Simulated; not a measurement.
Re+, configuration [Xe] 4f14 5d5 6s1.

All-electron calculation, Dirac Kohn-Sham, LDA (Slater exchange, Perdew-Wang correlation), spin-unpolarised, spherical densities, point nucleus; open shells are shared between the two j in proportion to 2j + 1. Program: a radial shooting solver on a logarithmic mesh with Libxc functionals.

Energy parts (Ry):
total: -33415.5299
kinetic: 37788.1947
electron-nucleus: -83581.4516
Hartree: 13023.6357
exchange-correlation: -645.9088

Orbitals (lengths in bohr, moments of r in powers of bohr):
orbital  occ.  eigenvalue (Ry)      <r>       <r^4>
1s1/2       2        -5255.997  0.01804   5.467e-07
2s1/2       2        -911.2142  0.07562  0.00008136
2p1/2       2        -872.1272  0.06248  0.00004886
2p3/2       4        -766.4152  0.07056  0.00007201
3s1/2       2        -211.3545   0.1971    0.003000
3p1/2       2        -193.8855   0.1871    0.002640
3p3/2       4        -170.9344   0.2020    0.003518
3d3/2       4        -141.5219   0.1765    0.002375
3d5/2       6        -136.5363   0.1811    0.002592
4s1/2       2        -44.51055   0.4407     0.07000
4p1/2       2        -37.22717   0.4451     0.07610
4p3/2       4        -31.85484   0.4788      0.1015
4d3/2       4        -19.88167   0.4936      0.1286
4d5/2       6        -18.88910   0.5051      0.1408
5s1/2       2         -6.84596    1.036       2.141
5p1/2       2         -4.63612    1.136       3.278
5p3/2       4         -3.82070    1.240       4.691
4f5/2       6         -3.80058   0.5761      0.3891
4f7/2       8         -3.61567   0.5850      0.4174
5d3/2       2         -1.01241    1.813       28.88
6s1/2       1         -0.95489    2.848       127.1
5d5/2       3         -0.94365    1.882       33.87

The highest occupied level is 5d5/2 at -12.839 eV. For comparison, the ionisation energy in NIST's Atomic Spectra Database is 16.6 eV (semi-empirical). In exact Kohn-Sham theory the highest level is minus the ionisation energy, but local and semilocal functionals leave it too shallow, through self-interaction and a potential that decays too fast; potentials with the right tail come closer. Summed over all electrons, <r^2> = 53.44 bohr^2, which gives a Langevin (diamagnetic) susceptibility term of -42.3 x 10^-6 cm^3/mol.

Beside tabulated values, note that spin-unpolarised runs miss the spin-polarisation part of the exchange energy of open shells.

Timing: the run behind this took 0.2 s of wall time on one thread (processor not recorded).
